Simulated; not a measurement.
Reactions of C2H9BN2 (`CCB(N)N`).

Gas-phase electronic energies from the program, PBE0-D4/def2-TZVP geometries. CCSD(T)/CBS is the MP2 limit (def2-TZVPP, def2-QZVPP) plus CCSD(T) − MP2 in def2-TZVPP, frozen cores. This one scheme is used for every species. Functionals use def2-TZVPP. B3LYP here is the variant with VWN-RPA as its local correlation; programs differ in this. Elements past krypton have def2 core potentials. For Cd, Se outer-core shells are correlated without core-valence functions, which leaves a few kJ/mol of doubt a bond. Scalar relativity is left out up to krypton. Each species was taken in one conformer, which may not be the lowest.

| reaction | B3LYP-D4 (kcal/mol) | ωB97X-V (kcal/mol) | PBE0-D4 (kcal/mol) | CCSD(T)/CBS(def2) (kcal/mol) |
| --- | --- | --- | --- | --- |
| `CCB(N)N` + `N=C[SeH]` → `NBN` + `CC[Se]C=N` | 4.0 | 4.9 | 4.5 | 4.0 |
| `CCB(N)N` + CH₃OH → `COB(N)N` + `CC` | -27.9 | -27.3 | -26.4 | -26.8 |
| `CCB(N)N` + `CCN` → `CCC(C)N` + `NBN` | 4.7 | 4.0 | 4.7 | 4.0 |
| `CCB(N)N` + `CNCOC` → `COB(N)N` + `CCCNC` | -27.9 | -27.7 | -27.5 | -28.9 |
| `CCB(N)N` + `BNB` → `BN(B)CC` + `NBN` | 12.3 | 12.3 | 12.9 | 12.6 |
| `CCB(N)N` + `CBOCO` → `NB(N)CO` + `CBOCC` | 5.3 | 5.7 | 5.9 | 5.8 |
| `CCB(N)N` + `C[CH2][AlH2]` → `N[B](N)[AlH2]` + `CCCC` | 11.1 | 10.5 | 10.0 | 10.9 |
| `CCB(N)N` + H–F → `NB(N)F` + `CC` | -35.6 | -35.1 | -33.6 | -32.9 |
| `CCB(N)N` + `CC(=N)N` → `C/N=C(\C)N` + `CB(N)N` | 3.3 | 3.6 | 3.5 | 4.0 |
| `CCB(N)N` + `[OH][Cd][SH]` → `C[S][Cd][OH]` + `CB(N)N` | 2.6 | 3.6 | 3.0 | 3.5 |

Largest T1 diagnostic: 0.015, for `[OH][Cd][SH]`.

Wall-clock times of runs on species here (2 to 16 atoms): PBE0-D4/def2-TZVPP single point (26 runs), 0.15 to 4.7 s each; PBE0-D4/def2-TZVP vibrational analysis (24 runs), 1.2 s to 5 min each. They ran on 2 to 4 threads of various AMD EPYC, Arm Neoverse and Intel Xeon processors (where recorded). Some hosts were shared, and the program was a development build.
